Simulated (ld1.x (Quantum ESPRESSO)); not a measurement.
Logarithmic derivatives: O, TM

```json
{"Element": "O (Z = 8)", "Generator": "ld1.x (Quantum ESPRESSO) 7.5", "Type": "norm-conserving Troullier–Martins (Kleinman–Bylander form)", "Functional": "PBEsol", "Relativity": "scalar-relativistic", "Frozen core": "[He]", "Valence charge": "6", "Reference configuration": "2s2 2p4", "Partial waves": "2s (bound): rc 0.75 bohr; 2p (bound): rc 1.75 bohr; 3d channel at 0.35 Ry: rc 1.90 bohr", "Local potential": "the d channel", "Core correction": "none"}
```

The phase is arctan(r·u′/u) with u = r·R(r), unwrapped; energies in Ry, scanned from -4 to 5 Ry. A pole is an energy at which the radial function vanishes at the test radius. The pseudo phase is shifted by a multiple of π to meet the all-electron one at the reference energy, and phase errors are pseudo minus all-electron; the curves can meet again beyond the range given. Levels narrower than the energy grid can be missing from the lists of poles.

```tsv
channel	radius (bohr)	reference energy (Ry)	poles, all-electron	poles, pseudo	unbroken range about the reference energy with phases within 0.05 rad	phase error 1 Ry above the reference energy (rad)
s	2.04	-1.75	-1.31	-1.31	below 2.0	-0.001
p	2.04	-0.66	-0.15	-0.14	below 2.2	+0.004
d	2.04	0.35	none	none	the whole range	+0.001
```

Phases in the d channel:

| E (Ry) | all-electron | pseudo |
| --- | --- | --- |
| -4.00 | 1.353 | 1.353 |
| -3.76 | 1.348 | 1.348 |
| -3.52 | 1.342 | 1.342 |
| -3.28 | 1.336 | 1.336 |
| -3.04 | 1.330 | 1.330 |
| -2.80 | 1.323 | 1.323 |
| -2.56 | 1.315 | 1.315 |
| -2.32 | 1.306 | 1.307 |
| -2.08 | 1.297 | 1.297 |
| -1.84 | 1.287 | 1.287 |
| -1.60 | 1.276 | 1.276 |
| -1.36 | 1.263 | 1.263 |
| -1.12 | 1.249 | 1.249 |
| -0.88 | 1.232 | 1.232 |
| -0.64 | 1.214 | 1.214 |
| -0.40 | 1.192 | 1.192 |
| -0.16 | 1.166 | 1.166 |
| 0.08 | 1.135 | 1.135 |
| 0.32 | 1.098 | 1.098 |
| 0.56 | 1.051 | 1.051 |
| 0.80 | 0.991 | 0.991 |
| 1.04 | 0.911 | 0.912 |
| 1.28 | 0.804 | 0.804 |
| 1.52 | 0.652 | 0.653 |
| 1.76 | 0.435 | 0.438 |
| 2.00 | 0.135 | 0.140 |
| 2.24 | -0.226 | -0.217 |
| 2.48 | -0.570 | -0.560 |
| 2.72 | -0.837 | -0.828 |
| 2.96 | -1.027 | -1.018 |
| 3.20 | -1.161 | -1.153 |
| 3.44 | -1.258 | -1.250 |
| 3.68 | -1.330 | -1.323 |
| 3.92 | -1.387 | -1.380 |
| 4.16 | -1.433 | -1.425 |
| 4.40 | -1.471 | -1.463 |
| 4.64 | -1.503 | -1.495 |
| 4.88 | -1.531 | -1.523 |

Time and hardware: the calculation behind this took 0.84 s (wall time) on one thread (processor not recorded).
